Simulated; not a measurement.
Reactions of CH₆ClNSi, SMILES `C[SiH](N)Cl`.

Calculated with an electronic-structure code (gas phase, PBE0-D4/def2-TZVP geometries, no zero-point term in ΔE). CCSD(T)/CBS is the MP2 limit (def2-TZVPP, def2-QZVPP) plus CCSD(T) − MP2 in def2-TZVPP, frozen cores. This one scheme is used for every species, atoms too. Functionals use def2-TZVPP. Open shells (•) are unrestricted, without spin–orbit coupling. Spin–orbit coupling would lower the free atoms: a little for Cl. One conformer a species, not always the lowest.

| reaction | CCSD(T)/CBS(def2) (kJ/mol) |
| --- | --- |
| `C[SiH](N)Cl` + `C=N` → `C=N[SiH](C)Cl` + NH₃ | 9 |
| `C[SiH](N)Cl` → Cl• + `C[SiH]N`• | 499 |
| `C[SiH](N)Cl` + NH₃ → `C[SiH](N)N` + HCl | 56 |
| `C[SiH](N)Cl` + `BS` → `BS[SiH](C)Cl` + NH₃ | 6 |
| `C[SiH](N)Cl` + SiH₄ → `N[SiH]([SiH3])Cl` + CH₄ | 7 |
| `C[SiH](N)Cl` + HCl → `N[SiH](Cl)Cl` + CH₄ | ? |
| `C[SiH](N)Cl` + H₂ → `C[SiH2]N` + HCl | ? |
| `C[SiH](N)Cl` → CH₄ + `N[Si]Cl` | 129 |
| `C[SiH](N)Cl` → HCl + `C[Si]N` | ? |
| `C[SiH](N)Cl` + NH₃ → `N[SiH](N)Cl` + CH₄ | -66 |

Problem. Fill in the missing values. (An estimate is asked.)

Solution. The calculation gave: `C[SiH](N)Cl` + HCl → `N[SiH](Cl)Cl` + CH₄: -98.0 kJ/mol; `C[SiH](N)Cl` + H₂ → `C[SiH2]N` + HCl: +102.1 kJ/mol; `C[SiH](N)Cl` → HCl + `C[Si]N`: +277.2 kJ/mol.

Largest T1 diagnostic: 0.015, for `BS`.

Wall times of runs on species here (2 to 12 atoms): PBE0-D4/def2-TZVPP single point (18 runs), 0.05 to 5.5 s each on 2 to 4 threads; PBE0-D4/def2-TZVP vibrational analysis (17 runs), 0.15 s to 3.4 min each on 2 to 4 threads, plus one NVIDIA H100 GPU for one of the runs. They ran on AMD EPYC 7R13 or Arm Neoverse V2 (where recorded). Some hosts and some GPUs were shared, so the times are rough. The program was a development build.
